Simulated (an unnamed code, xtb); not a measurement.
**CH2MgOSi: 5 structures ranked**

5 gas-phase structures of CH2MgOSi, found in a search over its isomers (lower ones may exist). Each was relaxed with GFN2-xTB:

A. `C1[O][Mg][Si]1`, a singlet
B. `C1[O][Mg][Si]1`, a triplet
C. `[CH2]1O[Si][Mg]1`, a singlet
D. a singlet given by its coordinates
E. a singlet given by its coordinates

E (Å):

```xyz
6

C    -1.7367    1.5559   -0.2275
Mg   -3.3672    0.4632   -1.1043
O    -2.3665   -1.0057   -0.5215
Si   -1.1593   -0.2345    0.1294
H    -1.9642    2.1754    0.6496
H    -1.1045    2.1420   -0.9068
```

Close contacts (Å): C1–Mg2 2.15, C1–Si4 1.91, Mg2–O3 1.87, Mg2–Si4 2.62, O3–Si4 1.57, C1–H5 1.10, C1–H6 1.10.

D (Å):

```yaml
atoms:
  - { symbol: C, position_ang: [-2.6866, 1.9249, -0.4493] }
  - { symbol: Mg, position_ang: [-0.1076, -1.4423, 0.0967] }
  - { symbol: O, position_ang: [-1.8450, -1.0075, -0.6267] }
  - { symbol: Si, position_ang: [-1.6289, 0.4858, -0.2301] }
  - { symbol: H, position_ang: [-3.1122, 2.3787, 0.4382] }
  - { symbol: H, position_ang: [-2.3618, 2.6828, -1.1534] }
```

Close contacts (Å): C1–Si4 1.80, Mg2–O3 1.93, Mg2–Si4 2.48, O3–Si4 1.56, C1–H5 1.08, C1–H6 1.08.

Task: Make a reasoned guess at their ranking by r2SCAN-D4/def2-SVP single-point energy.

Result: Calculated order at r2SCAN-D4/def2-SVP: E (0.0), D (33.3), C (50.6), B (53.1), A (57.5) kcal/mol.

Energies above the lowest of each column, in kcal/mol; the last columns are at B3LYP-D3(BJ)/def2-SVP geometries and were run for some of them only (a dash: not run or not comparable):

| structure | GFN2-xTB | HF/STO-3G | r2SCAN-D4/def2-SVP | B3LYP-D3(BJ)/def2-SVP | CCSD(T)/def2-TZVPP |
| --- | --- | --- | --- | --- | --- |
| E | 0.0 | 0.0 | 0.0 | 0.0 | 0.0 |
| D | 15.4 | 123.0 | 33.3 | 32.0 | 27.8 |
| C | 20.9 | 46.8 | 50.6 | – | – |
| B | – | 44.1 | 53.1 | – | – |
| A | 23.6 | 45.3 | 57.5 | – | – |

Every level run on E puts it lowest or level with the lowest. Some further structures that were screened fall inside this span and aren't listed. Frequencies (B3LYP-D3(BJ)/def2-SVP) were run for D, E alone. GFN2-xTB has no spin polarisation and isn't compared across spin states. Open shells are spin-unrestricted. Large T1 diagnostics make some coupled-cluster values less sure.

Over these structures GFN2-xTB departs from r2SCAN-D4/def2-SVP by 11.4 kcal/mol on average once a common shift is removed. The r2SCAN-D4/def2-SVP energy: about 1.4 s on a shared host (unnamed code).

Hardware for the timed runs behind this: 2 threads of Arm Neoverse V1. The machines were shared, and the unnamed code was a development build.
